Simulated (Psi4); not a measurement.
H₆BP, charge -1, doublet, at a GFN2-xTB geometry (a state made from the parent by changing its charge; the spin is typed, not shown lowest) (a gas-phase anion, which may not be bound at this level). Base run: B3LYP/6-31G (Psi4).

Geometry (Å):
```xyz
8

B      0.3591     1.0926     0.7097
H      1.4970     1.0045     1.1034
H      0.2246     2.0149    -0.0579
H     -0.4262     1.1285     1.6264
P     -0.0867    -0.5157    -0.3053
H      0.2656    -0.1189    -1.7391
H     -1.4177    -0.3124    -0.6778
H     -0.6382    -1.4439     0.7760
```
Charge -1, spin multiplicity 2.
Orbitals are unrestricted.
All else is at Psi4's defaults (density fitting, Cartesian functions).

Each row names what was changed in the base input (with any setting that the change needs).

| change | E (Eh) | SCF-reference <S^2> | core-seconds (rough) |
|---|---|---|---|
| base | -369.69923 | 0.756 | 9 |
| functional = m11 | -369.62050 | 0.756 | 20 |
| functional = tpssh | -369.70832 | 0.758 | 20 |
| functional = svwn | -368.58165 | 0.752 | 6 |
| functional = tpss | -369.71754 | 0.756 | 30 |
| functional = pw6b95 | -370.00110 | 0.756 | 10 |
| functional = wb97m-v | -369.59674 | 0.756 | 100 |
| functional = pbe0-dh | -369.44785 | 0.762 | 10 |
| functional = wb97x-v | -369.59955 | 0.758 | 100 |
| functional = bhhlyp | -369.63375 | 0.762 | 6 |
| functional = hf (with energy('scf')) | -368.71949 | 0.780 | 4 |
| functional = b2plyp | -369.43181 | 0.763 | 7 |
| functional = pbe0 | -369.49578 | 0.757 | 9 |

Total energies compare only within one method and basis.

Open shells are given as the SCF converged; they aren't shown to be the lowest states, and a large step between rows can be another state.

A gas-phase anion may not be bound at this level; its values then depend on the basis.
